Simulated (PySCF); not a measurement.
This PySCF input asks for the NMR shieldings of `FB(F)[C@@H]1CC[O+]([GaH3-])C1`, C₄H₁₀BF₂GaO; the geometry comes from PBE0-D3(BJ)/def2-SVP.

```python
import basis_set_exchange as bse
import numpy as np
from pyscf import gto, dft
from pyscf.prop import nmr

atoms = """
F    -1.268292    0.838703    2.338480
B    -0.865249    1.198494    1.098356
F    -0.971442    2.519064    0.809950
C    -1.195925    0.182793   -0.099262
C    -0.888248   -1.290269    0.235857
C     0.456563   -1.556293   -0.454243
O     0.903854   -0.275432   -0.950421
Ga    1.995165    0.823471    0.407869
C    -0.302977    0.441090   -1.299149
H    -2.257876    0.331548   -0.355103
H    -0.830046   -1.444313    1.322642
H    -1.656638   -1.974701   -0.151727
H     1.245767   -1.943327    0.203147
H     0.359928   -2.225671   -1.322848
H     0.649531    1.053090    1.321374
H     2.392611    2.087556   -0.415657
H     2.919820   -0.268904    1.039988
H    -0.682173    0.016758   -2.244250
H    -0.032652    1.493898   -1.459222
"""
names = dict.fromkeys(["F", "B", "C", "O", "Ga", "H"], "pcSseg-1")
basis = {el: gto.basis.parse(bse.get_basis(n, elements=[el], fmt="nwchem")) for el, n in names.items()}
mol = gto.M(atom=atoms, basis=basis, charge=0, verbose=0)
mf = dft.RKS(mol, xc="PBE0")
mf.grids.level = 2
mf.grids.alignment = dft.numint.BLKSIZE   # the property module wants whole blocks of grid points
mf.conv_tol = 1e-9
mf.kernel()

calc = nmr.RKS(mf)   # GIAO
C = mf.mo_coeff
Co = C[:, mf.mo_occ > 0]
resp = mf.gen_response(singlet=True, hermi=2)
def vind(x):   # induced exchange potential for any number of trial vectors
    d = np.einsum("pi,xij,qj->xpq", C, 2 * x.reshape(-1, C.shape[1], Co.shape[1]), Co, optimize=True)
    return np.einsum("xpq,pi,qj->xij", resp(d - d.transpose(0, 2, 1)), C, Co, optimize=True).ravel()
mo1, _ = nmr.rhf.solve_mo1(calc, with_cphf=vind)
sigma = calc.kernel(mo1)
for i, s in enumerate(sigma):   # ppm
    print("%2d %-2s %9.2f" % (i, mol.atom_pure_symbol(i), np.trace(s) / 3))
```

Question: What are the results?

Answer: 
```
 0 F     299.81
 1 B      86.64
 2 F     294.14
 3 C     156.93
 4 C     159.07
 5 C     109.59
 6 O     268.91
 7 Ga   1475.21
 8 C     107.23
 9 H      29.98
10 H      28.96
11 H      29.38
12 H      27.09
13 H      27.69
14 H      27.07
15 H      26.64
16 H      26.79
17 H      27.80
18 H      26.88
```

These numbers come from an equivalent density-fitted implementation of the same equations, which agrees with the script to about 0.01 ppm for H and up to a few tenths of a ppm for heavy atoms, so last digits may differ.

Question: Turn these shieldings into chemical shifts. Referencing at the same level of theory: ¹⁹F (σref 177.25) against CFCl3; ¹¹B (σref 100.73) vs BF3·OEt2; ¹³C (σref 184.41), ¹H (σref 31.27) vs TMS; H2O for ¹⁷O (σref 334.56); GaH4- for ⁷¹Ga (σref 1710.18).

Answer: Averaging equivalent atoms: F 0/2: -119.7; B 1: 14.1; C 8: 77.2; C 5: 74.8; C 3: 27.5; C 4: 25.3; O 6: 65.6; Ga 7: 235; H 14/15/16: 4.43; H 18: 4.39; H 12: 4.18; H 13: 3.58; H 17: 3.47; H 10: 2.30; H 11: 1.89; H 9: 1.29 ppm. Unscaled 19F shifts against computed CFCl3 carry errors that often reach 10 to 50 ppm. Experimental scales use liquid or dissolved standards, which lie at an offset from isolated H2O (liquid H2O: subtract about 36 ppm).

Relativistic effects, spin–orbit coupling among them, are left out; they matter for Ga and for the light atoms bonded to it.

Size and cost of the density-fitted run: 227 basis functions, 53 s wall time on 1 thread of an Arm Neoverse V2, shared host; peak memory 1.1 GiB.
